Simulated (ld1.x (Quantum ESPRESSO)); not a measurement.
# PBE ultrasoft dataset for tungsten (W), scalar-relativistic all-electron reference.

| Item | Value |
| --- | --- |
| Element | tungsten (W) |
| Generator | ld1.x (Quantum ESPRESSO) 7.5 |
| Type | ultrasoft |
| Functional | PBE |
| Relativity | scalar-relativistic |
| Frozen core | [Xe] 4f14 |
| Valence charge | 6 |
| Reference configuration | 5d4 6s1.5 6p0 (charge +0.5) |
| Partial waves | 6s (bound): rcut 0.95, rcutus 1.30 bohr; 6s channel at 1.65 Ry: rcut 0.95, rcutus 1.30 bohr; 6p (bound, empty): rcut 2.70, rcutus 3.50 bohr; 6p channel at 1.2 Ry: rcut 2.70, rcutus 3.50 bohr; 5d (bound): rcut 1.60, rcutus 1.85 bohr; 5d channel at -0.2 Ry: rcut 1.60, rcutus 1.85 bohr |
| Local potential | all-electron potential smoothed inside 1.85 bohr (lloc = -1) |
| Core correction | Bessel-smoothed model core inside 1.30 bohr |
| Augmentation charge | built from norm-conserving waves at rcut, not smoothed further |

All-electron outer shells of the reference configuration (PBE, scalar-relativistic, ld1.x):

```tsv
shell	level (eV)	outermost node (bohr)	outermost maximum (bohr)
4f	-36.79	–	0.43
6s	-8.86	1.28	2.61
5d	-7.98	0.63	1.49
6p	-3.97	1.53	3.52
```

Q: Does the generator finish with these settings?

A: No. ld1.x (Quantum ESPRESSO) 7.5 stopped with "run_pseudo: Errors in PS-KS equation": the pseudo-atom solver did not find the valence states with the expected number of nodes, which is the usual sign of a ghost state. The 6s radius of 0.95 bohr lies inside the outermost node of the all-electron wave at 1.28 bohr. Before that it printed "Warning: n=1, l=0 expected 0 nodes, found 1".

Run time: the calculation behind this lasted 0.79 s of wall time on one thread (processor not recorded).
